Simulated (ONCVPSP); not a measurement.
**Cutoff test, Li (Z = 3), ONCV**

ONCVPSP 4.0.1 input, shortened (lines: element, Z, core and valence counts, functional; n l f; lmax; l rc ep ncon nbas qcut; lloc lpopt rc5 dvloc0; l nproj debl; icmod fcfact rcfact), PBE, scalar-relativistic:

```
  Li 3.00    1    1        4      upf
    1    0    2.00
    2    0    1.00
    2
    0    3.55    0.00    4    7    1.70
    1    3.25    0.34    3    6    2.20
    2    3.25    0.06    4    8    3.40
    4    3    2.25    1.00
    0    3    3.90
    1    2    1.30
    2    1    2.10
    3    5.25    1.70
```

In the p channel the program set the typed energies aside and used 0.050, 1.350 Ha.

For each optimised wave give the share of its norm inside rc, the residual kinetic energy above qcut (Ha) and the cutoffs (Ha) for errors of 10, 1, 0.1 and 0.01 mHa per electron.

| wave | norm inside rc | residual KE | 10 mHa | 1 mHa | 0.1 mHa | 0.01 mHa |
| --- | --- | --- | --- | --- | --- | --- |
| 2s | 0.479 | 5.2e-04 | 0.2 | 1.2 | 5.0 | 9.0 |
| s projector 2 | 0.197 | 8.3e-01 | 8.1 | 12.5 | 16.4 | 28.5 |
| s projector 3 | 0.157 | 1.5e+00 | 13.3 | 15.5 | 23.9 | 42.6 |
| p projector 1 | 0.138 | 2.2e-04 | 0.8 | 1.7 | 3.1 | 10.6 |
| p projector 2 | 0.245 | 9.8e-02 | 3.7 | 12.6 | 17.9 | 33.3 |
| d projector 1 | 0.023 | 2.3e-08 | 0.3 | 0.6 | 1.2 | 2.3 |

The occupied waves need 1.2 Ha and 5.0 Ha for 1 and 0.1 mHa. The cutoffs count occupied waves only; projector 3 of the s channel, the hardest unoccupied one, needs 15 Ha at the loose tolerance. 1 of 2 tests not solved or not reliable.

Timing: the ONCVPSP run behind this took 3.2 s (wall time) on one thread (processor not recorded).
